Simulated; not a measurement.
`O=[CH][SnH3]` + `OC(F)(F)F` → `FC(F)(F)[O][SnH3]` + `C=O` at 700 K and 1 bar (ligand exchange at the Sn–C bond).

Calculated with an electronic-structure code (gas phase, PBE0-D4/def2-TZVP geometries, no zero-point term in ΔE). CBS: MP2 limit from def2 TZ/QZ plus the TZ coupled-cluster correction, frozen cores. This one scheme is used for every species. def2 core potentials past Kr. For Sn outer-core shells are correlated without core-valence functions, which leaves a few kJ/mol of doubt a bond. Each species was taken in one conformer, which may not be the lowest.

```csv
species,CCSD(T)/CBS energy (Eh),H − E (kJ/mol),S (J/(mol·K))
`O=[CH][SnH3]`,-329.59298,155.0,402.3
`OC(F)(F)F`,-413.21409,127.1,364.8
`FC(F)(F)[O][SnH3]`,-628.44046,183.0,497.2
`C=O`,-114.39408,97.4,254.3
```

H − E and S are ideal-gas, rigid-rotor, harmonic terms from PBE0-D4/def2-TZVP, for one conformer and one mirror image of each species. 1 Eh = 2625.50 kJ/mol, R = 8.31446 J/(mol·K).

Problem. By hand: ΔE, ΔH, ΔS and ΔG.

Solution. ΔE = (-628.44046) + (-114.39408) − (-329.59298) − (-413.21409) = -0.02747 Eh = -72.1 kJ/mol. Δ(H − E) = 183.0 + 97.4 − 155.0 − 127.1 = -1.7, so ΔH = -73.8 kJ/mol. ΔS = 497.2 + 254.3 − 402.3 − 364.8 = -15.6 J/(mol·K). ΔG = -73.8 − 700 × (-15.6)/1000 = -62.9 kJ/mol.

Problem. By hand: the equilibrium constant, and the temperature at which ΔG would vanish if ΔH and ΔS stayed fixed.

Solution. log₁₀ K = −ΔG/(RT ln 10) = 4.7. ΔG = 0 at ΔH/ΔS = 4731 K, far beyond where these terms or the molecules hold.

ΔH outweighs TΔS. A doubt of 5 kJ/mol in ΔE shifts log₁₀ K by 0.4 here. Other conformers and mirror images would add mixing entropy, several J/(mol·K) or more a flexible species. Modes under 60 cm⁻¹, often nearly free rotors, make the harmonic entropy too high. These are equilibria of isolated gas molecules and say nothing of rates. Largest T1 diagnostic: 0.016 (customary marks: 0.02 for closed shells, 0.045 for open ones).

Wall times of runs on species here (4 to 9 atoms): PBE0-D4/def2-TZVP relaxation (4 runs), 4.1 s to 1.7 min each; PBE0-D4/def2-TZVP vibrational analysis (4 runs), 4 s to 2.8 min each. They ran on 2 to 4 threads of Arm Neoverse V1 (where recorded). Some hosts were shared, and the program was a development build.
